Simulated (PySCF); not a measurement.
PySCF input for C5H4F2, SMILES C=C=C(F)/C=C\F, B3LYP/def2-TZVP. Coordinates come from a PBE0-D3(BJ)/def2-SVP optimisation. The structure was generated by enumeration; whether it is a known compound was not checked. The values are those of a single conformer.

```python
import numpy as np
from pyscf import gto, scf, dft, lo
from pyscf.data import radii
from pyscf.prop.polarizability import rks as pol

mol = gto.M(
    atom='''
    C     1.84540598    1.54101925    0.00000000
    C     0.62545758    1.07869472   -0.00000000
    C    -0.60718709    0.60942227   -0.00000000
    F    -1.64229594    1.47131406    0.00000000
    C    -1.04042587   -0.78001428    0.00000000
    C    -0.27012817   -1.87105649    0.00000000
    F     1.05308052   -1.81883570   -0.00000000
    H     2.38348102    1.74173463   -0.93497891
    H     2.38348101    1.74173463    0.93497891
    H    -2.12159349   -0.93239695   -0.00000000
    H    -0.66116437   -2.89177035    0.00000000
    ''',
    basis='def2-TZVP',
    charge=0,
    spin=0,
    symmetry=True,
    max_memory=1600,
    verbose=4,
)
mf = dft.RKS(mol, xc='b3lyp').density_fit(auxbasis='def2-universal-jkfit')
mf.grids.level = 3
mf.conv_tol = 1e-10
mf.max_cycle = 100
mf.kernel()
mf.analyze()

# [left out here: the lines that compute and print the populations, bond orders, multipoles, ESP charges and polarizability]
```

It prints:

```
PySCF version 2.14.0

[INPUT] verbose = 4
[INPUT] num. atoms = 11
[INPUT] num. electrons = 52
[INPUT] charge = 0
[INPUT] spin (= nelec alpha-beta = 2S) = 0
[INPUT] symmetry True subgroup None
[INPUT] Mole.unit = angstrom
[INPUT] Symbol           X                Y                Z      unit          X                Y                Z       unit  Magmom
[INPUT]  1 C      1.845405980000   1.541019250000   0.000000000000 AA    3.487311890835   2.912104335183   0.000000000000 Bohr   0.0
[INPUT]  2 C      0.625457580000   1.078694720000   0.000000000000 AA    1.181943528733   2.038437592814   0.000000000000 Bohr   0.0
[INPUT]  3 C     -0.607187090000   0.609422270000   0.000000000000 AA   -1.147417306472   1.151641184511   0.000000000000 Bohr   0.0
[INPUT]  4 F     -1.642295940000   1.471314060000   0.000000000000 AA   -3.103489542085   2.780380616622   0.000000000000 Bohr   0.0
[INPUT]  5 C     -1.040425870000  -0.780014280000   0.000000000000 AA   -1.966119947212  -1.474013362450   0.000000000000 Bohr   0.0
[INPUT]  6 C     -0.270128170000  -1.871056490000   0.000000000000 AA   -0.510468259830  -3.535784329690   0.000000000000 Bohr   0.0
[INPUT]  7 F      1.053080520000  -1.818835700000   0.000000000000 AA    1.990033769915  -3.437101338582   0.000000000000 Bohr   0.0
[INPUT]  8 H      2.383481020000   1.741734630000  -0.934978910000 AA    4.504126350899   3.291401432371  -1.766854072144 Bohr   0.0
[INPUT]  9 H      2.383481010000   1.741734630000   0.934978910000 AA    4.504126332002   3.291401432371   1.766854072144 Bohr   0.0
[INPUT] 10 H     -2.121593490000  -0.932396950000   0.000000000000 AA   -4.009230643760  -1.761974874880   0.000000000000 Bohr   0.0
[INPUT] 11 H     -0.661164370000  -2.891770350000   0.000000000000 AA   -1.249419582621  -5.464653976638   0.000000000000 Bohr   0.0

nuclear repulsion = 268.783925968767
point group symmetry = Cs
symmetry origin: [-1.09022661e-09  7.26817768e-10  0.00000000e+00]
[...]
MO #238 (A' #160), energy= 22.8894587316384 occ= 0
MO #239 (A' #161), energy= 23.5096988797276 occ= 0
MO #240 (A' #162), energy= 57.125691478115 occ= 0
MO #241 (A' #163), energy= 57.2621883709058 occ= 0
 ** Mulliken pop on meta-lowdin orthogonal AOs  **
 ** Mulliken pop  **
pop of  0 C 1s            1.99988
pop of  0 C 2s            1.00615
pop of  0 C 3s            0.00448
pop of  0 C 4s            0.00110
pop of  0 C 5s            0.00013
pop of  0 C 2px           1.06903
pop of  0 C 2py           1.00800
pop of  0 C 2pz           1.12022
pop of  0 C 3px           0.00608
pop of  0 C 3py           0.00215
pop of  0 C 3pz           0.00400
pop of  0 C 4px           0.00183
pop of  0 C 4py           0.00075
pop of  0 C 4pz           0.00018
pop of  0 C 3dxy          0.00159
pop of  0 C 3dyz          0.00011
pop of  0 C 3dz^2         0.00220
pop of  0 C 3dxz          0.00077
pop of  0 C 3dx2-y2       0.00186
pop of  0 C 4dxy          0.00011
pop of  0 C 4dyz          0.00003
pop of  0 C 4dz^2         0.00002
pop of  0 C 4dxz          0.00026
pop of  0 C 4dx2-y2       0.00012
pop of  0 C 4f-3          0.00047
pop of  0 C 4f-2          0.00029
pop of  0 C 4f-1          0.00021
pop of  0 C 4f+0          0.00010
pop of  0 C 4f+1          0.00109
pop of  0 C 4f+2          0.00038
pop of  0 C 4f+3          0.00024
pop of  1 C 1s            1.99988
pop of  1 C 2s            0.94487
pop of  1 C 3s            0.00691
pop of  1 C 4s            0.00101
pop of  1 C 5s            0.00025
pop of  1 C 2px           1.06951
pop of  1 C 2py           0.98150
pop of  1 C 2pz           1.00173
pop of  1 C 3px           0.00569
pop of  1 C 3py           0.00357
pop of  1 C 3pz           0.00542
pop of  1 C 4px           0.00117
pop of  1 C 4py           0.00056
pop of  1 C 4pz           0.00010
pop of  1 C 3dxy          0.00150
pop of  1 C 3dyz          0.00033
pop of  1 C 3dz^2         0.00088
pop of  1 C 3dxz          0.00061
pop of  1 C 3dx2-y2       0.00153
pop of  1 C 4dxy          0.00034
pop of  1 C 4dyz          0.00008
pop of  1 C 4dz^2         0.00006
pop of  1 C 4dxz          0.00037
pop of  1 C 4dx2-y2       0.00026
pop of  1 C 4f-3          0.00186
pop of  1 C 4f-2          0.00027
pop of  1 C 4f-1          0.00021
pop of  1 C 4f+0          0.00026
pop of  1 C 4f+1          0.00117
pop of  1 C 4f+2          0.00022
pop of  1 C 4f+3          0.00097
pop of  2 C 1s            1.99989
pop of  2 C 2s            0.88624
pop of  2 C 3s            0.00684
pop of  2 C 4s            0.00109
pop of  2 C 5s            0.00022
pop of  2 C 2px           0.85766
pop of  2 C 2py           0.88979
pop of  2 C 2pz           1.07432
pop of  2 C 3px           0.00961
pop of  2 C 3py           0.00812
pop of  2 C 3pz           0.00148
pop of  2 C 4px           0.00185
pop of  2 C 4py           0.00070
pop of  2 C 4pz           0.00006
pop of  2 C 3dxy          0.00153
pop of  2 C 3dyz          0.00156
pop of  2 C 3dz^2         0.00184
pop of  2 C 3dxz          0.00331
pop of  2 C 3dx2-y2       0.00351
pop of  2 C 4dxy          0.00104
pop of  2 C 4dyz          0.00007
pop of  2 C 4dz^2         0.00008
pop of  2 C 4dxz          0.00004
pop of  2 C 4dx2-y2       0.00035
pop of  2 C 4f-3          0.00079
pop of  2 C 4f-2          0.00008
pop of  2 C 4f-1          0.00060
pop of  2 C 4f+0          0.00054
pop of  2 C 4f+1          0.00068
pop of  2 C 4f+2          0.00004
pop of  2 C 4f+3          0.00063
pop of  3 F 1s            1.99996
pop of  3 F 2s            1.83306
pop of  3 F 3s            0.00446
pop of  3 F 4s            0.00061
pop of  3 F 5s            0.00002
pop of  3 F 2px           1.69978
pop of  3 F 2py           1.79348
pop of  3 F 2pz           1.92695
pop of  3 F 3px           0.00262
pop of  3 F 3py           0.00311
pop of  3 F 3pz           0.00204
pop of  3 F 4px           0.00011
pop of  3 F 4py           0.00013
pop of  3 F 4pz           0.00016
pop of  3 F 3dxy          0.00307
pop of  3 F 3dyz          0.00060
pop of  3 F 3dz^2         0.00110
pop of  3 F 3dxz          0.00078
pop of  3 F 3dx2-y2       0.00124
pop of  3 F 4dxy          0.00032
pop of  3 F 4dyz          0.00005
pop of  3 F 4dz^2         0.00013
pop of  3 F 4dxz          0.00005
pop of  3 F 4dx2-y2       0.00014
pop of  3 F 4f-3          0.00012
pop of  3 F 4f-2          0.00004
pop of  3 F 4f-1          0.00004
pop of  3 F 4f+0          0.00003
pop of  3 F 4f+1          0.00005
pop of  3 F 4f+2          0.00000
pop of  3 F 4f+3          0.00007
pop of  4 C 1s            1.99988
pop of  4 C 2s            0.97502
pop of  4 C 3s            0.00467
pop of  4 C 4s            0.00068
pop of  4 C 5s            0.00012
pop of  4 C 2px           1.09945
pop of  4 C 2py           1.00873
pop of  4 C 2pz           1.06764
pop of  4 C 3px           0.00595
pop of  4 C 3py           0.00677
pop of  4 C 3pz           0.00296
pop of  4 C 4px           0.00079
pop of  4 C 4py           0.00115
pop of  4 C 4pz           0.00012
pop of  4 C 3dxy          0.00259
pop of  4 C 3dyz          0.00108
pop of  4 C 3dz^2         0.00233
pop of  4 C 3dxz          0.00048
pop of  4 C 3dx2-y2       0.00110
pop of  4 C 4dxy          0.00047
pop of  4 C 4dyz          0.00011
pop of  4 C 4dz^2         0.00010
pop of  4 C 4dxz          0.00024
pop of  4 C 4dx2-y2       0.00078
pop of  4 C 4f-3          0.00042
pop of  4 C 4f-2          0.00003
pop of  4 C 4f-1          0.00057
pop of  4 C 4f+0          0.00042
pop of  4 C 4f+1          0.00060
pop of  4 C 4f+2          0.00009
pop of  4 C 4f+3          0.00124
pop of  5 C 1s            1.99989
pop of  5 C 2s            0.95306
pop of  5 C 3s            0.00677
pop of  5 C 4s            0.00072
pop of  5 C 5s            0.00016
pop of  5 C 2px           0.69622
pop of  5 C 2py           1.10827
pop of  5 C 2pz           1.01636
pop of  5 C 3px           0.01338
pop of  5 C 3py           0.00747
pop of  5 C 3pz           0.00146
pop of  5 C 4px           0.00054
pop of  5 C 4py           0.00098
pop of  5 C 4pz           0.00018
pop of  5 C 3dxy          0.00439
pop of  5 C 3dyz          0.00050
pop of  5 C 3dz^2         0.00181
pop of  5 C 3dxz          0.00406
pop of  5 C 3dx2-y2       0.00184
pop of  5 C 4dxy          0.00019
pop of  5 C 4dyz          0.00012
pop of  5 C 4dz^2         0.00007
pop of  5 C 4dxz          0.00011
pop of  5 C 4dx2-y2       0.00081
pop of  5 C 4f-3          0.00042
pop of  5 C 4f-2          0.00002
pop of  5 C 4f-1          0.00075
pop of  5 C 4f+0          0.00039
pop of  5 C 4f+1          0.00046
pop of  5 C 4f+2          0.00010
pop of  5 C 4f+3          0.00108
pop of  6 F 1s            1.99996
pop of  6 F 2s            1.81949
pop of  6 F 3s            0.00423
pop of  6 F 4s            0.00062
pop of  6 F 5s            0.00001
pop of  6 F 2px           1.54868
pop of  6 F 2py           1.95888
pop of  6 F 2pz           1.89935
pop of  6 F 3px           0.00149
pop of  6 F 3py           0.00397
pop of  6 F 3pz           0.00208
pop of  6 F 4px           0.00015
pop of  6 F 4py           0.00013
pop of  6 F 4pz           0.00017
pop of  6 F 3dxy          0.00124
pop of  6 F 3dyz          0.00002
pop of  6 F 3dz^2         0.00123
pop of  6 F 3dxz          0.00151
pop of  6 F 3dx2-y2       0.00351
pop of  6 F 4dxy          0.00012
pop of  6 F 4dyz          0.00000
pop of  6 F 4dz^2         0.00015
pop of  6 F 4dxz          0.00010
pop of  6 F 4dx2-y2       0.00037
pop of  6 F 4f-3          0.00006
pop of  6 F 4f-2          0.00000
pop of  6 F 4f-1          0.00000
pop of  6 F 4f+0          0.00003
pop of  6 F 4f+1          0.00009
pop of  6 F 4f+2          0.00005
pop of  6 F 4f+3          0.00016
pop of  7 H 1s            0.85014
pop of  7 H 2s            0.00575
pop of  7 H 3s            0.00298
pop of  7 H 2px           0.00025
pop of  7 H 2py           0.00020
pop of  7 H 2pz           0.00061
pop of  8 H 1s            0.85014
pop of  8 H 2s            0.00575
pop of  8 H 3s            0.00298
pop of  8 H 2px           0.00025
pop of  8 H 2py           0.00020
pop of  8 H 2pz           0.00061
pop of  9 H 1s            0.84337
pop of  9 H 2s            0.00587
pop of  9 H 3s            0.00296
pop of  9 H 2px           0.00077
pop of  9 H 2py           0.00014
pop of  9 H 2pz           0.00027
pop of  10 H 1s           0.86235
pop of  10 H 2s           0.00666
pop of  10 H 3s           0.00332
pop of  10 H 2px          0.00039
pop of  10 H 2py          0.00093
pop of  10 H 2pz          0.00027
 [note: PySCF takes these on meta-Lowdin orbitals]
 ** Mulliken atomic charges  **
charge of    0C =     -0.23384
charge of    1C =     -0.03307
charge of    2C =      0.24542
charge of    3F =     -0.27431
charge of    4C =     -0.18660
charge of    5C =      0.17741
charge of    6F =     -0.24786
charge of    7H =      0.14007
charge of    8H =      0.14007
charge of    9H =      0.14662
charge of   10H =      0.12610
Dipole moment(X, Y, Z, Debye):  0.32015, -1.20778, -0.00000
Mulliken charges [-0.242   0.0455  0.1687 -0.2063 -0.2098  0.0987 -0.1851  0.1378  0.1378
  0.1358  0.119 ] spin [0. 0. 0. 0. 0. 0. 0. 0. 0. 0. 0.]
lowdin charges [-0.1691 -0.058  -0.2934  0.1844 -0.1658 -0.2699  0.1992  0.1386  0.1386
  0.1652  0.1301] spin [0. 0. 0. 0. 0. 0. 0. 0. 0. 0. 0.]
meta_lowdin charges [-0.2338 -0.0331  0.2454 -0.2743 -0.1866  0.1774 -0.2479  0.1401  0.1401
  0.1466  0.1261] spin [0. 0. 0. 0. 0. 0. 0. 0. 0. 0. 0.]
IAO charges [-0.2932 -0.0286  0.2533 -0.2833 -0.2248  0.1631 -0.2588  0.1688  0.1688
  0.1787  0.156 ] spin [0. 0. 0. 0. 0. 0. 0. 0. 0. 0. 0.]
bond order C1-C2: Mayer 1.959, Wiberg (Lowdin) 2.187
bond order C1-C3: Mayer 0.073, Wiberg (Lowdin) 0.324
bond order C2-C3: Mayer 1.769, Wiberg (Lowdin) 1.861
bond order C2-F4: Mayer -0.004, Wiberg (Lowdin) 0.172
bond order C3-F4: Mayer 1.025, Wiberg (Lowdin) 1.668
bond order C2-C5: Mayer -0.046, Wiberg (Lowdin) 0.220
bond order C3-C5: Mayer 1.128, Wiberg (Lowdin) 1.251
bond order F4-C5: Mayer 0.005, Wiberg (Lowdin) 0.122
bond order C3-C6: Mayer 0.028, Wiberg (Lowdin) 0.230
bond order C5-C6: Mayer 1.757, Wiberg (Lowdin) 2.008
bond order C5-F7: Mayer 0.002, Wiberg (Lowdin) 0.173
bond order C6-F7: Mayer 1.066, Wiberg (Lowdin) 1.788
bond order C1-H8: Mayer 0.934, Wiberg (Lowdin) 0.868
bond order C2-H8: Mayer -0.001, Wiberg (Lowdin) 0.126
bond order C1-H9: Mayer 0.934, Wiberg (Lowdin) 0.868
bond order C2-H9: Mayer -0.001, Wiberg (Lowdin) 0.126
bond order C5-H10: Mayer 0.931, Wiberg (Lowdin) 0.801
bond order C6-H10: Mayer 0.011, Wiberg (Lowdin) 0.125
bond order C5-H11: Mayer -0.025, Wiberg (Lowdin) 0.112
bond order C6-H11: Mayer 0.981, Wiberg (Lowdin) 0.872
dipole / D [ 0.3202 -1.2078 -0.    ] traceless quadrupole (Buckingham) / D A [[ 1.54   10.1479 -0.    ]
 [10.1479  0.7824 -0.    ]
 [-0.     -0.     -2.3225]]
ESP charges [-0.4462 -0.0117  0.349  -0.2141 -0.3733  0.0207 -0.0962  0.2112  0.2112
  0.2025  0.1468]
Isotropic polarizability 64.9279643298
Polarizability anisotropy 39.9331088397
 [note: in bohr^3. PySCF forms this anisotropy from the diagonal elements alone (xx 80.34, yy 76.02, zz 38.42). Here xy = 16.69 is not zero, so the printed value depends on the axes and is smaller than the true, rotation-invariant anisotropy]
```

Self-consistency was reached.

Cost: roughly 90 core-seconds.
